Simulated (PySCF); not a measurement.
Match the calculated data to a structure.

All candidates are C5H7FSi.

* UV, strongest line: among the 8 lowest singlet transitions: S5 at 7.20 eV (172 nm, f = 0.131) [TDDFT wB97X-D/def2-SVPD]
* UV, first state: lowest singlet excitation: 5.94 eV (209 nm, f = 0.003) [TDDFT wB97X-D/def2-SVPD]
* NMR, other nuclei: isotropic shieldings of nuclei other than C and H, by class: 390 (1 F), 379 (1 Si) ppm [GIAO PBE0/pcSseg-1]
* 13C NMR: chemical shifts (computed TMS as zero) by class: 107.8 (1 C), 96.0 (1 C), 87.3 (1 C), 33.1 (1 C), 7.8 (1 C) ppm [GIAO PBE0/pcSseg-1]
* Rotational structure: rotational constants A, B, C: 3.693, 1.416, 1.176 GHz [GFN2-xTB]
* Triplet: lowest triplet excitation (Tamm–Dancoff): 5.02 eV [TDA wB97X-D/def2-SVPD]
* Dipole: 2.22 D [wB97X-D/def2-SVPD]

Electronic properties: PySCF, gas phase, density fitting. Levels stand in brackets. Isolated species at its GFN2-xTB geometry (one conformer only). Each NMR value is the plain mean over a class of atoms that symmetry, rotation or inversion makes alike.

Task: Which candidate is it?
A. `C#C[Si@@H]1CC[C@H]1F`
B. `FCC1=C[SiH2]C=C1`
C. `C[Si]1(F)C=CC=C1`

Result: A. It is `C#C[Si@@H]1CC[C@H]1F`. Numbering: `[CH:1]#[C:2][Si@@H:3]1[CH2:4][CH2:5][C@H:6]1[F:7]`. Its formula, C5H7FSi, gives 3 degrees of unsaturation: 1 ring and 2 π bonds in the structure found. 5 carbons fall into 5 classes; from least to most shielded: terminal alkyne carbon [C1] (107.8 ppm), sp3 C–F carbon [C6] (96.0 ppm), alkyne carbon [C2] (87.3 ppm), four-membered-ring carbon [C5] (33.1 ppm), ring sp3 carbon bound to silicon [C4] (7.8 ppm). The other shieldings belong to: 390 ppm, alkyl fluorine [F7]; 379 ppm, SiH silicon [Si3]. The optimised geometry has point group C1 and is an asymmetric top.

The others, at the same levels:
- `FCC1=C[SiH2]C=C1` fails: its computed 13C shifts are 166.4 (1 C), 152.2 (1 C), 137.9 (1 C), 123.6 (1 C), 88.2 (1 C) ppm, lowest singlet excitation is 4.49 eV (276 nm, f = 0.049) (against 5.94 eV) and lowest triplet excitation (Tamm–Dancoff) is 2.81 eV (against 5.02 eV).
- `C[Si]1(F)C=CC=C1` fails: it has 3 carbon classes against 5; its computed 13C shifts are 155.5 (2 C), 133.3 (2 C), -3.7 (1 C) ppm, lowest singlet excitation is 4.13 eV (300 nm, f = 0.047) (against 5.94 eV) and lowest triplet excitation (Tamm–Dancoff) is 2.53 eV (against 5.02 eV).

Each candidate is one conformer, not necessarily the lowest. The conformers computed, where there is a choice (atom-mapped SMILES and torsion angles):
- `[F:1][CH2:2][C:3]1=[CH:4][SiH2:5][CH:6]=[CH:7]1`: F1–C2–C3–C4 0°

Wall-clock times with 14 atoms in the input: PBE0/pcSseg-1 NMR shielding (3 runs), 27 to 36 s each; TDDFT wB97X-D/def2-SVPD (3 runs), 60 to 67 s each. They ran on one thread of Arm Neoverse N1 or Arm Neoverse V1. This isn't a like-for-like benchmark. The hosts were shared with other jobs.
